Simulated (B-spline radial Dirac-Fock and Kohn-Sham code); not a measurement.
## Ionisation of each subshell: At⁷⁰⁺

System: the At⁷⁰⁺ ion in the configuration [Ne] 3s2 3p3; nuclear rms radius 5.5391 fm (A = 210).

The computed values come from a B-spline atomic structure program: Dirac-Fock (average of configuration) total-energy differences with a finite nucleus, the Breit interaction including its frequency dependence, and self-energy and vacuum-polarisation corrections. Electron correlation is not included. Energies are counted from the vacuum level. Subshells whose hole state is unreliable or did not converge are left out.

All terms are in eV, carry their sign (relaxation lowers the binding energy) and add up to the binding energy; ⟨r⟩ is the mean radius of the orbital in the initial state.

| subshell | −ε (Koopmans) | relaxation | Breit | self-energy | vacuum polarisation | binding energy | ⟨r⟩ (bohr) |
| --- | --- | --- | --- | --- | --- | --- | --- |
| 1s | 102586.0 | -33.58 | -361.10 | -250.13 | 55.96 | 101997.1 | 0.015 |
| 2s | 23548.2 | -6.39 | -42.81 | -39.93 | 8.47 | 23467.6 | 0.063 |
| 2p3/2 | 20240.1 | -6.91 | -37.96 | -3.82 | -0.24 | 20191.1 | 0.060 |
| 3s | 9426.1 | -0.69 | -10.55 | -10.86 | 2.26 | 9406.3 | 0.154 |
| 3p | 8728.0 | -0.73 | -11.77 | -1.25 | 0.04 | 8714.3 | 0.157 |

For the deepest level, K (1s), the Breit terms make up -0.354 % of the binding energy, QED -0.190 % and orbital relaxation -0.033 %.

Going to the tabulated ground configuration of the next ion removes an electron from M2,3 (3p), computed at 8714.3 eV. NIST lists 8480 ± 60 eV as the ionisation energy of this species (theoretical), -234.33 eV from the computed value. Where a p, d or f shell is open in either ion the computed value averages over both j values and all terms, while the table refers to the lowest levels; that difference holds spin-orbit splitting (largest in heavy or highly charged ions), term energies where several electrons share open shells, and correlation, and it can reach 10 % or more.
